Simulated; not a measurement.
Values are calculated unless marked as measured or tabulated.
Ba3+, 53 electrons, occupied as [Kr] 4d10 5s2 5p5. Code: a radial shooting solver on a logarithmic mesh with Libxc functionals. Model: Dirac Kohn-Sham, PBE, spin-unpolarised, spherical densities, finite nucleus; open shells fill j = l - 1/2 first; Fermi nuclear charge, rms radius 4.8378 fm.

Radial electron density D(r) = 4 pi r^2 rho(r):

r (bohr),D(r) (e/bohr)
0.00208,8.224
0.002752,12.72
0.003612,18.97
0.004779,27.75
0.006323,38.94
0.008367,51.72
0.01107,64.02
0.01465,72.56
0.01938,74.31
0.02564,69.67
0.03393,65.16
0.04453,69.90
0.05892,85.12
0.07796,95.50
0.1032,85.80
0.1365,70.31
0.1806,74.84
0.2389,80.82
0.3162,56.03
0.4183,29.94
0.5491,31.14
0.7265,30.33
0.9613,16.58
1.272,8.432
1.683,5.929
2.227,2.894
2.946,0.6792
3.898,0.06638
5.158,0.002081

D(r) has 4 maxima, at r = 0.0180, 0.0792, 0.224, 0.629 bohr, and minima at 0.0348, 0.148, 0.460 bohr, inside which lie 2.01, 11.20, 28.93 electrons.

Cost: the run behind this took 0.18 s of wall time on one thread (processor not recorded).
